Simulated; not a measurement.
Cost and result up the ladder for OsCO octafluoroporphyrin (C₂₁H₄F₈N₄OOs) (39 atoms). Charge 0, multiplicity 1. Geometry: r2SCAN-D4/def2-SVP.

```xyz
39

F    -4.4627   -1.0591   -3.0116
C    -3.1730   -0.9992   -2.7204
C    -2.1070   -1.4070   -3.4711
F    -2.1037   -1.9618   -4.6728
C    -0.9150   -1.1451   -2.7027
C     0.3830   -1.4364   -3.1137
C     1.5362   -1.2338   -2.3602
N     1.5944   -0.6878   -1.0967
C     2.9146   -0.6808   -0.7029
C     3.4038   -0.2234    0.5179
C     2.6330    0.2808    1.5621
N     1.2643    0.4374    1.5582
C     0.8967    0.9470    2.7842
C    -0.4014    1.2373    3.1955
C    -1.5546    1.0349    2.4419
N    -1.6080    0.5404    1.1572
C    -2.9331    0.4808    0.7852
C    -3.4223    0.0223   -0.4351
C    -2.6514   -0.4803   -1.4800
N    -1.2779   -0.5845   -1.4977
C    -3.7448    0.9532    1.8796
F    -5.0669    1.0063    1.8491
C    -2.8986    1.2932    2.8967
F    -3.1942    1.7583    4.1000
C     2.0798    1.1141    3.5918
F     2.0672    1.5687    4.8347
C     3.1457    0.7052    2.8414
F     4.4261    0.6644    3.1742
C     3.7173   -1.2483   -1.7580
F     5.0299   -1.4023   -1.6858
C     2.8712   -1.5876   -2.7755
F     3.1574   -2.1533   -3.9373
H     0.5051   -1.8841   -4.1035
H     4.4831   -0.2868    0.6790
H    -0.5281    1.6374    4.2049
H    -4.5063    0.0370   -0.5761
Os    0.0113    0.1194   -0.0493
C     0.1649    1.7743   -0.7305
O     0.2641    2.8492   -1.1727
```

The program on 4 threads of AMD EPYC 7R13 on a shared host and a share (37 GiB) of an NVIDIA H100 80GB HBM3. Times are rough, and most runs start from the orbitals of an earlier one. No level here is sound enough to serve as a yardstick. Binding counts from free atoms at the same level (F doublet, C triplet, N quartet, H doublet, Os quintet, O triplet; other spins of the atoms weren't run), without zero-point energy or a counterpoise term.

In the def2 sets Os takes a core potential; there is no spin–orbit coupling. Single mean-field runs in def2-SVP, def2-TZVP are fitted with def2-universal-jkfit.

Run but left out: MP2/def2-SVP (restricted singlet, unstable towards broken spin symmetry).

```tsv
level	functions	wall time	binding energy per atom (eV)	remarks
PBE-D4/def2-SVP	528	4.7 s	6.07	–
PBE0-D4/def2-SVP	528	5 s	5.80	restricted SCF unstable in HF
LDA (SPW92)/def2-TZVP	1118	7.5 s	6.76	restricted SCF unstable in HF
revPBE-D4/def2-TZVP	1118	8.5 s	5.72	restricted SCF unstable in HF
r2SCAN-D4/def2-TZVP	1118	9.5 s	5.62	restricted SCF unstable in HF
PBE0-D4/def2-TZVP (with forces)	1118	10 s	5.68	restricted SCF unstable in HF
PBE-D4/def2-TZVP (with forces)	1118	10 s	5.93	restricted SCF unstable in HF
```
